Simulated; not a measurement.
The structure below was handed to an optimiser as a first guess. Ge2H6O2 (intended: SMILES [OH][GeH2][GeH2][OH]), positions of Ge2 and O4 exchanged.

```xyz
10

O      2.1671     0.7537    -0.1254
Ge    -1.6815     1.2929     0.5666
Ge    -1.1524    -0.0089    -0.5402
O      1.0829    -0.6623     0.0121
H      1.7927     1.4153     0.5091
H      1.1167    -1.2000     1.4654
H      1.5530    -1.7713    -0.9634
H     -2.0977    -1.2287    -0.3948
H     -1.1919     0.5076    -2.0010
H     -1.5891     0.9018     1.4717
```
Charge 0, spin multiplicity 1.

**Question.** Does this structure survive relaxation with PBE0/def2-TZVP, restricted, and what comes out?

**Answer.** After 33 energy evaluations the energy has fallen by 514.2 kcal/mol and it rearranges. Against the start: Newly counted as bonds: O1–Ge2 (3.95 → 2.13 Å), O1–H6 (2.73 → 1.02 Å), Ge3–O4 (2.39 → 1.86 Å), O4–H7 (1.55 → 0.96 Å). The end point (C1): minimum.

Final geometry:
Bonds (Å): O1–Ge2 2.133, O1–H5 0.962, O1–H6 1.018, Ge2–Ge3 2.533, Ge2–H10 1.602, Ge3–O4 1.862, Ge3–H8 1.549, Ge3–H9 1.553, O4–H7 0.959; angles (°): Ge2–O1–H5 109.4, Ge2–O1–H6 103.9, H5–O1–H6 107.4, O1–Ge2–Ge3 82.4, O1–Ge2–H10 87.7, Ge3–Ge2–H10 87.0, Ge2–Ge3–O4 96.9, Ge2–Ge3–H8 123.4, Ge2–Ge3–H9 119.6, O4–Ge3–H8 104.8, O4–Ge3–H9 102.6, H8–Ge3–H9 105.7, Ge3–O4–H7 113.8.

Another start of this set ends 16.3 kcal/mol lower at this level (the intended structure, SMILES [OH][GeH2][GeH2][OH]; C1). Bonds are judged by distance (1.2 times the sum of covalent radii, 1.32 for bridging hydrogen, 1.5 where pieces are held stiffly; atoms across a flat four-ring of two O, N, S or halogen bridges, and doubly bridged s-block atoms, are not joined).
